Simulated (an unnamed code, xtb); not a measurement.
**Relative energy of two isomers of C3HFSe**

Structure a is `C#CC(F)=[Se]`, a singlet and structure b is `FC1=CC1=[Se]`, a singlet. Both are isolated molecules in the gas phase, relaxed with B3LYP/6-31G*.

Q: Estimate which is lower in electronic energy at CCSD(T)/def2-SVP + ΔMP2/def2-TZVPP, and by roughly how much.

A: The CCSD(T)/def2-SVP + ΔMP2/def2-TZVPP calculation puts structure a lower, by 14.1 kcal/mol.

Level by level:

```json
{"level": "GFN2-xTB", "geometry": "GFN2-xTB", "E(b) − E(a) (kcal/mol)": "+14.5", "departure from the last row (kcal/mol)": "+0.4", "job, with rough time for the two": "optimisation"}
{"level": "HF/STO-3G", "geometry": "GFN2-xTB", "E(b) − E(a) (kcal/mol)": "+5.7", "departure from the last row (kcal/mol)": "−8.4", "job, with rough time for the two": "single point, 0.62 s"}
{"level": "r2SCAN-D4/def2-SVP", "geometry": "GFN2-xTB", "E(b) − E(a) (kcal/mol)": "+6.4", "departure from the last row (kcal/mol)": "−7.7", "job, with rough time for the two": "single point, 6.1 s"}
{"level": "B3LYP/6-31G*", "geometry": "B3LYP/6-31G*", "E(b) − E(a) (kcal/mol)": "+7.5", "departure from the last row (kcal/mol)": "−6.6", "job, with rough time for the two": "optimisation, 50 s"}
{"level": "HF/def2-SVP", "geometry": "B3LYP/6-31G*", "E(b) − E(a) (kcal/mol)": "+4.5", "departure from the last row (kcal/mol)": "−9.6", "job, with rough time for the two": "part of the CCSD(T) run"}
{"level": "MP2/def2-SVP", "geometry": "B3LYP/6-31G*", "E(b) − E(a) (kcal/mol)": "+13.0", "departure from the last row (kcal/mol)": "−1.1", "job, with rough time for the two": "part of the CCSD(T) run"}
{"level": "CCSD(T)/def2-SVP", "geometry": "B3LYP/6-31G*", "E(b) − E(a) (kcal/mol)": "+12.7", "departure from the last row (kcal/mol)": "−1.3", "job, with rough time for the two": "single point"}
{"level": "CCSD(T)/def2-SVP + ΔMP2/def2-TZVPP", "geometry": "B3LYP/6-31G*", "E(b) − E(a) (kcal/mol)": "+14.1", "departure from the last row (kcal/mol)": "", "job, with rough time for the two": "single point, 45 s"}
```

As drawn, b has 1 C=C, 1 C–C in place of 1 C≡C. Structure a has no ring, b a 3-membered ring.

The levels shown agree on the order. The largest departure from CCSD(T)/def2-SVP + ΔMP2/def2-TZVPP is that of HF/def2-SVP, 9.6 kcal/mol. The last row adds to CCSD(T) the change of the MP2 difference between the two basis sets, here +1.3 kcal/mol.

With harmonic frequencies from B3LYP/6-31G* (ideal gas, rigid rotor, one conformer each, 298.15 K, 1 atm): the zero-point term adds +0.8 kcal/mol; ΔH is +14.6 and ΔG +15.0 kcal/mol.

The correlated steps freeze 13 core orbitals; the filled d shell of Se is correlated, in a basis made for valence electrons. Run with the unnamed code, xtb 6.7.1; the last row on 1 thread of Arm Neoverse V1 on a shared host.

Wall-clock times with 6 atoms in the input: unnamed code (12 runs), 0.3 s to 1.9 min each. They ran on one thread of Arm Neoverse V1. The machines were shared with other jobs. The unnamed code was a development build.
